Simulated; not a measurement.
Someone proposes this structure and relaxes it. Ge2H3O2, drawn as [OH][Ge@H]1[O][GeH]1.

```xyz
7

O     -1.3866    -0.7681    -0.6858
Ge     1.9552     0.1559    -0.0019
O      0.6192     0.2219     1.1828
Ge    -0.3815     0.6421    -0.2378
H     -1.9481    -0.9361     0.1124
H      2.2144    -1.3184    -0.4042
H     -1.0726     2.0026     0.0345
```
Charge 0, spin multiplicity 2.

### Question
Where does a relaxation with PBE0/def2-TZVP, unrestricted as run take it?

### Answer
After 16 energy evaluations the energy has fallen by 8.97 kcal/mol and the intended bonds are there. The end point (C1): minimum.

Final geometry:
Distances (Å): O1–Ge4 1.764, O1–H5 0.962, Ge2–O3 1.866, Ge2–Ge4 2.403, Ge2–H6 1.578, O3–Ge4 1.796, Ge4–H7 1.532; angles (°): Ge4–O1–H5 112.1, O3–Ge2–Ge4 47.7, O3–Ge2–H6 101.6, Ge4–Ge2–H6 117.9, Ge2–O3–Ge4 82.0, O1–Ge4–Ge2 129.2, O1–Ge4–O3 112.2, O1–Ge4–H7 105.7, Ge2–Ge4–O3 50.3, Ge2–Ge4–H7 124.9, O3–Ge4–H7 117.7.

Another start of this set ends 20.2 kcal/mol lower at this level (bonds 2 Ge–H, 3 Ge–O, 1 H–O; C1). At the end point <S²> = 0.76. Bonds are judged by distance (1.2 times the sum of covalent radii, 1.32 for bridging hydrogen, 1.5 where pieces are held stiffly; atoms across a flat four-ring of two O, N, S or halogen bridges, and doubly bridged s-block atoms, are not joined).
